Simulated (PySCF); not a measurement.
An unknown is described by computed data only.

Elements present: C, H and Si. Monoisotopic mass: 114.0321 u.

| Quantity | Value |
| --- | --- |
| Rotational structure | rotational constants A, B, C: 4.498, 0.814, 0.720 GHz [GFN2-xTB] |
| 1H NMR | chemical shifts (computed TMS as zero) by class: 4.40 (2 H), 4.24 (3 H), 1.28 (3 H), 0.84 (2 H) ppm [GIAO PBE0/pcSseg-1] |
| Dipole | 0.65 D [PBE0/pcSseg-1] |
| 13C NMR | chemical shifts (computed TMS as zero) by class: 118.9 (1 C), 113.1 (1 C), 11.4 (1 C), 8.4 (1 C) ppm [GIAO PBE0/pcSseg-1] |
| NMR, other nuclei | isotropic shieldings of nuclei other than C and H, by class: 413 (1 Si), 449 (1 Si) ppm [GIAO PBE0/pcSseg-1] |

The electronic properties come from PySCF, for the isolated species, density fitting. Levels stand in brackets. Isolated species at its GFN2-xTB geometry (one conformer only). NMR values are class means; diastereotopic atoms form classes of their own.

Task: Which formula fits the mass and the elements?

Result: C4H10Si2 (calculated 114.0321). No other formula that holds each of these elements comes within 0.0003 u with a fitting electron parity and a possible valence count.

Task: Propose a structure and show how it fits.

Result: Numbering: `[CH3:1][CH2:2][SiH2:3][C:4]#[C:5][SiH3:6]`. Its formula, C4H10Si2, gives 2 degrees of unsaturation: 0 rings and 2 π bonds in the structure found. 4 carbons fall into 4 classes; from least to most shielded: alkyne carbon [C4] (118.9 ppm), alkyne carbon [C5] (113.1 ppm), methyl carbon [C1] (11.4 ppm), sp3 carbon bound to silicon [C2] (8.4 ppm). Hydrogen classes from least to most shielded: 2 H on an SiH2 silicon, Si3 (4.40 ppm), 3 H on an SiH3 silicon, Si6 (4.24 ppm), 3 H on a methyl carbon, C1 (1.28 ppm, a mean of values up to 0.5 ppm apart in this geometry), 2 H on an sp3 carbon bound to silicon, C2 (0.84 ppm). The other shieldings belong to: 413 ppm, SiH2 silicon [Si3]; 449 ppm, SiH3 silicon [Si6]. The optimised geometry has point group C1 and is an asymmetric top. Structure: `CC[SiH2]C#C[SiH3]`. Computed isomers that give other values at the same levels: `[SiH3]CC#CC[SiH3]` (13C chemical shifts (computed TMS as zero) by class: 82.1 (2 C), 0.1 (2 C) ppm); `CC#CC[SiH2][SiH3]` (rotational constant A: 3.081 GHz; this holds for the one conformer computed); `[SiH3]CC1=C[SiH2]C1` (13C chemical shifts (computed TMS as zero) by class: 175.1 (1 C), 130.3 (1 C), 24.1 (1 C), 21.3 (1 C) ppm). The assignments are read from this structure; whether some other isomer fits the data as well wasn't checked.

The values belong to the conformer `[CH3:1][CH2:2][SiH2:3][C:4]#[C:5][SiH3:6]`: C1–C2–Si3–C4 62°.

Time and hardware: 4 timed runs behind this (inputs of 16 atoms) took 39 to 93 s of wall time each, on one thread of Intel Xeon at 2.5 GHz or Intel Xeon at 2.7 GHz (where recorded). Some hosts were shared, so the times are rough.
